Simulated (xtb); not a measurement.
Input for xtb:
```
$ xtb mol.xyz --gfn 0 --uhf 2 --grad --json

# file mol.xyz
6

C     -1.07799219     0.02838501     0.00627118
C      0.34217185    -0.47008600     0.13522217
N      1.23983392     0.32551057    -0.11379751
H     -1.55551587    -0.60779227    -0.73783391
H     -1.53194100    -0.09395255     0.98882234
H     -1.17645856     1.07337678    -0.30336599
```

Task: Estimate the partial charges in atom order that GFN0-xTB (xtb) returns for this input.

Result: C1 -0.36, C2 0.42, N3 -0.60, H4 0.16, H5 0.16, H6 0.21

Task: What is the computed total energy (GFN0-xTB)?

Result: -8.6528 Eh
